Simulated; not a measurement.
The numbers below are computed, except where a source is named.
Mn, 25 electrons, occupied as [Ar] 3d5 4s2.

Level of theory: non-relativistic Kohn-Sham, exchange-only LDA, spin-polarised, spherical densities, point nucleus; open shells are filled with parallel spins first (a radial shooting solver on a logarithmic mesh with Libxc functionals).

Energy parts (eV):
total: -31200.114
kinetic: 31200.114
electron-nucleus: -74300.792
Hartree: 13193.700
exchange: -1293.136

Orbitals (lengths in bohr, moments of r in powers of bohr; <r^-3> diverges for s and p1/2; r(max) is where P^2 peaks; r(90%) holds 90 % of the orbital's charge):
| orbital | occ. | eigenvalue (eV) | r(90%) | r(max) | <r^-3> | <1/r> |
|---|---|---|---|---|---|---|
| 1s up | 1 | -6355.906 | 0.110 | 0.04061 | - | 24.47 |
| 1s down | 1 | -6355.894 | 0.110 | 0.04061 | - | 24.47 |
| 2s up | 1 | -729.4925 | 0.439 | 0.2359 | - | 5.203 |
| 2s down | 1 | -727.0155 | 0.438 | 0.2356 | - | 5.214 |
| 2p up | 3 | -625.7548 | 0.408 | 0.1896 | 402.8 | 5.160 |
| 2p down | 3 | -623.8695 | 0.407 | 0.1893 | 404.5 | 5.170 |
| 3s up | 1 | -84.1636 | 1.29 | 0.7439 | - | 1.640 |
| 3s down | 1 | -78.4534 | 1.30 | 0.7446 | - | 1.632 |
| 3p up | 3 | -54.6336 | 1.40 | 0.7543 | 49.89 | 1.516 |
| 3p down | 3 | -49.0131 | 1.42 | 0.7557 | 49.09 | 1.506 |
| 3d up | 5 | -7.6720 | 2.09 | 0.7539 | 4.135 | 1.144 |
| 4s up | 1 | -4.8786 | 4.61 | 2.457 | - | 0.4333 |
| 4s down | 1 | -3.4830 | 5.40 | 2.744 | - | 0.3732 |
| 3d down | 0 | -2.6771 | 2.59 | 0.7673 | 3.635 | 1.055 |
| 4p up | 0 | -0.9972 | 7.20 | 3.283 | 1.814 | 0.2971 |
| 4p down | 0 | -0.6167 | 9.12 | 4.118 | 0.8744 | 0.2331 |

The highest occupied level is 4s down at -3.483 eV. Spin moment in Bohr magnetons: 5.

Time and hardware: the calculation behind this took 0.19 s (wall time) on one thread (processor not recorded).
